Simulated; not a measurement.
CH8Al2OSi at its PBE0-D4/def2-TZVP geometry, where that method's forces vanish. Charge 0, multiplicity 1. The bonds changed during the relaxation, so this is another structure than the one it started from.

```xyz
13

Al   -0.2725    0.4843    2.2313
O    -0.6277    0.0124    0.6115
C     0.0342    0.4858   -0.6761
Al   -1.7648   -0.2501   -0.9032
Si    1.5973   -0.4619   -0.9997
H     0.8748    1.5444    2.4210
H    -1.1760   -0.1975    3.3232
H     0.1508    1.5697   -0.6374
H    -2.9878    0.7602   -0.8268
H    -1.9291   -1.7797   -1.2818
H     1.3051   -1.9031   -1.2150
H     2.5403   -0.3705    0.1590
H     2.2553    0.1059   -2.2060
```

What forces (eV/Å) does B3LYP-D4/def2-TZVPP give on these atoms in the Gaussian-basis code of the program? (Estimate.)

Computed: 
```
Al1  0.011  0.028  0.172
O2  -0.114 -0.084  0.302
C3   0.171  0.200 -0.335
Al4 -0.191 -0.060 -0.057
Si5  0.147 -0.065 -0.035
H6  -0.081 -0.071 -0.006
H7   0.061  0.048 -0.061
H8  -0.005 -0.083  0.000
H9   0.074 -0.073 -0.013
H10  0.003  0.109  0.020
H11  0.021  0.098  0.015
H12 -0.060 -0.010 -0.073
H13 -0.037 -0.037  0.071
```

B3LYP here is the variant with VWN-RPA as its local correlation; programs differ in this.

Wall times of runs on this molecule (13 atoms): PBE0-D4/def2-TZVPP single point, 3.6 s; B3LYP-D4/def2-TZVPP single point, 6.5 s; PBE0-D4/def2-TZVP relaxation, 50 s; PBE0-D4/def2-TZVP vibrational analysis, 3.3 min. They ran on 4 threads of Arm Neoverse V2 (where recorded). Some hosts were shared, and the program was a development build.
